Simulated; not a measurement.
Problem. Np21+, configuration [Xe] 4f14 5d3.75 5f0.25 (fractional occupations, a model configuration). Calculated with a radial shooting solver on a logarithmic mesh with Libxc functionals: scalar-relativistic Kohn-Sham, XLYP, spin-polarised, spherical densities, finite nucleus; open shells are filled with parallel spins first (spin-orbit coupling, left out, can overturn this in heavy ions); Fermi nuclear charge, rms radius 5.7436 fm. Some entries of the table are withheld. Estimate them.

orbital  occ.  eigenvalue (eV)  <r> (bohr)
1s up       1        -119518.2     0.01344
1s down     1        -119518.2     0.01344
2s up       1        -22830.15     0.05639
2s down     1        -22829.12     0.05639
2p up       3        -18991.94     0.05268
2p down     3        -18991.05     0.05268
3s up       1        -6134.112      0.1454
3s down     1        -6133.604      0.1454
3p up       3        -5070.571      0.1499
3p down     3        -5070.020      0.1499
3d up       5        -4161.126      0.1364
3d down     5        -4160.290      0.1364
4s up       1        -1912.696      0.3139
4s down     1        -1911.693      0.3139
4p up       3        -1563.855      0.3380
4p down     3        -1562.914      0.3380
4d up       5        -1217.774      0.3497
4d down     5        -1216.652      0.3495
4f up       7        -853.6363      0.3426
4f down     7        -852.4059      0.3421
5s up       1        -760.3519      0.6312
5s down     1        -755.1902      0.6294
5p up       3        -643.9971      0.6943
5p down     3        -638.1133      0.6932
5d up    3.75        -519.0336      0.7663
5d down     0        -512.9626      0.7672
5f up    0.25              (1)         (2)
5f down     0              (3)         (4)

Solution. 
(1) 5f up eigenvalue (eV): -391.9904
(2) 5f up <r> (bohr): 0.8667
(3) 5f down eigenvalue (eV): -386.4976
(4) 5f down <r> (bohr): 0.8731

Timing: the run behind this needed 0.39 s of wall time on one thread (processor not recorded).
